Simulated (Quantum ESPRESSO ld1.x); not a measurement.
Results of a calculation; reference values are marked as such.
One sound ld1.x (Quantum ESPRESSO 7.5) input for neutral mendelevium gives E = -35636.815 hartree in 30 iterations:

```
 &input
    zed=101.0,
    iswitch=1,
    rel=1,
    lsd=1,
    dft='PW',
    config='[Rn] 5f13 7s2',
    prefix='ld1',
    max_out_wfc=37,
    file_charge='ld1.rho',
 /
```

Changed or added lines, one case at a time, and what came of them:

- config='[Rn] 5f13 7s2 7s3': refused. The program stops in el_config with "wrong occupancy:3": an s shell holds at most 2 electrons.
- dx=0.003: refused. The program stops in do_mesh with "ndmx is too small": the mesh holds 3500 points at most, so dx, xmin and rmax must fit that.
- rel=2 cau_fact=76.94 (without lsd): crashed. The program stops in dirsol with "no classical turning point found": with c below Z the Dirac equation of a point nucleus has no 1s solution.
- dft='SCAN': refused. The program stops in set_dft_from_name with "libxc needed for this functional": this build has no Libxc.
- rel=2: refused. The program stops in ld1_readin with "local spin density and spin-orbit not allowed": spin polarisation goes with rel = 0 or 1 alone.
- config='[Rn] 5f13 7s': refused. The program stops in el_config with "no occupancy field?": each term needs its occupation.
- dft='HF': refused. The program stops in ld1_setup with "HF not implemented yet": ld1.x has no Hartree-Fock; KLI and OEP are its exact-exchange options.
